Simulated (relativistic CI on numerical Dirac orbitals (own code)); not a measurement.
# What each ingredient does to the levels of Sg⁸⁰⁺

Base calculation: Dirac-Coulomb-Breit CI, KLI orbitals optimised for each configuration, model QED, unscaled Slater integrals.

Configurations in the expansion (outside the closed core [Ne]): 3s2 3p6 3d8, 3s2 3p5 3d9, 3s2 3p4 3d10, 3s 3p6 3d9, 3p6 3d10, 3s 3p5 3d10, 3s2 3p6 3d7 4s, 3s2 3p6 3d7 4p, 3s2 3p4 3d9 4s, 3s2 3p6 3d7 4d, 3s2 3p5 3d8 4s, 3s2 3p6 3d7 4f, 3s2 3p4 3d9 4p, 3s2 3p6 3d6 4s2, 3s2 3p5 3d8 4p, 3s2 3p4 3d9 4d, 3s2 3p6 3d6 4s 4p, 3s 3p5 3d9 4s, 3s2 3p5 3d8 4d, 3s2 3p6 3d6 4s 4d, 3s2 3p6 3d7 5s, 3s2 3p6 3d6 4p2, 3s2 3p5 3d7 4s2, 3s2 3p5 3d8 4f, 3s 3p5 3d9 4p, 3s 3p6 3d8 4s, 3s2 3p6 3d7 5p, 3s2 3p6 3d6 4p 4d, 3s 3p5 3d9 4d, 3s2 3p6 3d7 5d, 3s2 3p5 3d7 4s 4p, 3s2 3p6 3d7 5f, 3s2 3p6 3d7 5g, 3p6 3d9 4s, 3s 3p6 3d8 4p, 3s2 3p4 3d8 4s2. Levels of other configurations are missing.

Variants: (1) QED terms removed. Shifts of the energy above 3s2 3p6 3d8 3F_4, in eV, for the lowest level and the first level of each name with at least 55 % of one term (blank where a level changes its place among those of its configuration and J or its character, or is not in the variant):

| Level | Base | Δ(1) |
| --- | --- | --- |
| 3s2 3p6 3d8 3F_4 | 0.00 | 0.00 |
| 3s2 3p6 3d8 1S_0 | 50.30 | +0.01 |
| 3s2 3p6 3d8 3F_3 | 368.83 | -0.77 |
| 3s2 3p6 3d8 1G_4 | 390.20 | -0.77 |
| 3s2 3p6 3d8 3P_1 | 394.54 | -0.77 |
| 3s2 3p6 3d8 3F_2 | 749.09 | -1.54 |
| 3s2 3p6 3d8 3P_0 | 789.38 | -1.54 |
| 3s2 3p5 3d9 3F°_4 | 963.08 | +3.72 |
| 3s2 3p5 3d9 3D°_3 | 1004.94 | +3.73 |
| 3s2 3p5 3d9 1P°_1 | 1023.27 | +3.74 |
| 3s2 3p5 3d9 3P°_0 | 1369.53 | +2.96 |
| 3s2 3p4 3d10 3P_2 | 1977.15 | +7.21 |
| 3s2 3p4 3d10 1S_0 | 2011.06 | +7.20 |
| 3s2 3p5 3d9 3F°_2 | 3347.95 | +3.41 |

At this charge energies of transitions that change n are usually good to better than 1 %, and those within a shell (Δn = 0) to a few per cent.

Ionisation energy from the two ground configurations alone: base 11076.7 eV. The NIST ASD value (theoretical) is 11080 eV.

LS names give the leading component of a level, which can be under half, so a name can repeat, a term be missing and a line seem to break the LS rules.

Of two timed runs behind this, the shorter needed 10 s of wall time and the longer 14 s, on one thread (processor not recorded).
